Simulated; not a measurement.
Reactions of C2H7NO2Si, SMILES `CC(=N)O[SiH2]O`.

Program: an electronic-structure code. Geometries: PBE0-D4/def2-TZVP. ΔE: electronic, gas phase. CCSD(T)/CBS adds triple-zeta CCSD(T) − MP2 to the extrapolated MP2 energy (def2 sets, frozen cores). This one scheme is used for every species. For Br, Ge outer-core shells are correlated without core-valence functions, which leaves a few kJ/mol of doubt a bond. Scalar relativity is left out up to krypton. One conformer a species, not always the lowest.

(1) Order these by ΔE at CCSD(T)/CBS, lowest first. (Best estimate.)
A. `CC(=N)O[SiH2]O` + `S[SiH2]Cl` → `O[SiH2]S[SiH2]Cl` + `CC(=N)O`
B. `CC(=N)O[SiH2]O` + H₂S → `CC(=N)S` + `O[SiH2]O`
C. `CC(=N)O[SiH2]O` + `[OH][GeH3]` → `O[SiH2][O][GeH3]` + `CC(=N)O`
D. `CC(=N)O[SiH2]O` + H–F → `O[SiH2]F` + `CC(=N)O`
E. `CC(=N)O[SiH2]O` + `FCBr` → `O[SiH2]C(F)Br` + `CC(=N)O`
F. `CC(=N)O[SiH2]O` + `S[SiH2]Cl` → `O[SiH2][SiH](S)Cl` + `CC(=N)O`
G. `CC(=N)O[SiH2]O` + `N[SiH2]F` → `N[SiH](F)[SiH2]O` + `CC(=N)O`

Largest T1 diagnostic: 0.013, for `CC(=N)O[SiH2]O`.

Answers

(1) D (-0.39 eV), C (-0.15 eV), B (+0.20 eV), A (+0.38 eV), F (+1.23 eV), E (+1.32 eV), G (+1.40 eV).

Wall times of runs on species here: PBE0-D4/def2-TZVP vibrational analysis (12 runs), 1.2 s to 2.5 min each. They ran on 2 to 4 threads of various AMD EPYC, Arm Neoverse and Intel Xeon processors (where recorded). Some shared hosts; development build.
